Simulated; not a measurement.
Values are calculated unless marked as measured or tabulated.
Question: All-electron atom: Bk II in [Xe] 4f14 5d10 5f9 6p6 7s1 6f2 (not the ground configuration). Level of theory: scalar-relativistic Kohn-Sham, PBE, spin-polarised, spherical densities, finite nucleus; open shells are filled with parallel spins first (spin-orbit coupling, left out, can overturn this in heavy ions); Fermi nuclear charge, rms radius 5.82 fm (estimated from 0.836 A^(1/3) + 0.57 fm) (a radial shooting solver on a logarithmic mesh with Libxc functionals). Some entries of the table are withheld. Estimate them.

orbital,occ.,eigenvalue (eV),<r> (bohr)
1s up,1,-132083.6,0.01260
1s down,1,-132083.6,0.01260
2s up,1,-25231.59,0.05284
2s down,1,-25231.57,0.05284
2p up,3,-20565.20,0.04999
2p down,3,-20565.18,0.04999
3s up,1,-6495.760,0.1365
3s down,1,-6495.105,0.1365
3p up,3,-5216.018,0.1419
3p down,3,-5215.327,0.1419
3d up,5,-4192.270,0.1295
3d down,5,-4191.726,0.1295
4s up,1,-1722.688,0.2939
4s down,1,-1722.267,0.2939
4p up,3,-1305.366,0.3188
4p down,3,-1305.018,0.3188
4d up,5,-915.7927,0.3298
4d down,5,-915.4036,0.3298
4f up,7,-514.4204,0.3215
4f down,7,-513.7954,0.3214
5s up,1,-409.7210,0.6020
5s down,1,-407.7097,0.6008
5p up,3,-277.7453,0.6805
5p down,3,-275.1334,0.6788
5d up,5,-146.9973,0.7892
5d down,5,-143.8625,0.7872
6p up,3,-45.8288,(1)
6p down,3,-43.4570,(2)
5f up,7,-28.0445,1.135
5f down,2,-24.8168,1.150
7s up,1,(3),3.053
7s down,0,(4),3.029
6f up,2,-3.3721,6.028

Answer: 
(1) 6p up <r> (bohr): 1.593
(2) 6p down <r> (bohr): 1.609
(3) 7s up eigenvalue (eV): -16.8302
(4) 7s down eigenvalue (eV): -15.2029

Timing: the run behind this took 0.35 s on one thread of Arm Neoverse V2. The host was shared with other jobs, which can slow a run.
